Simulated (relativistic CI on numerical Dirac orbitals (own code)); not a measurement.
Method of calculation: Dirac-Coulomb-Breit CI, orbitals from a KLI potential per configuration, QED by a radiative potential, unscaled Slater integrals (own radial code, finite nucleus).

The strongest absorption lines from the ground level of an ion, among the configurations computed and to levels below about 272 eV (vacuum wavelength in nm, gf): 4.7267 (0.93), 4.7311 (16), 4.7394 (9.2), 4.7430 (11), 4.7510 (8.8), 5.8815 (1.5), 6.0369 (1.4), 6.0469 (0.62).

Task: Which ion is it?
A. Ds³⁷⁺
B. Nh⁴⁰⁺
C. Ds³⁵⁺
D. Bh³⁴⁺

Result: A. Ds³⁷⁺ has 73 electrons and the ground level 5s2.5p6.5d5 2D_5/2; the strongest line goes to 5s2.5p6.5d4.5f 2D°_5/2. The pattern of lines fixes the number of electrons, and along that sequence the line energies rise steadily with the charge (about as its square where n changes within one kind of shell, about linearly where n is kept but much faster in heavy ions where fine structure, which grows about as Z⁴, sets the gap, and irregularly where shells cross), which fixes Z. Configurations outside the model, such as inner-shell arrays, can give stronger lines. At this charge energies of transitions that change n are usually good to better than 1 %, and those within a shell (Δn = 0) to a few per cent. Terms inside the open d or f shell come out 10 to 20 % too wide with unscaled integrals.

LS names give the leading component of a level, which can be under half, so a name can repeat, a term be missing and a line seem to break the LS rules.

Run time: the run behind this took 2.2 s of wall time on one thread of Arm Neoverse N1. The host was shared, so the time is rough.
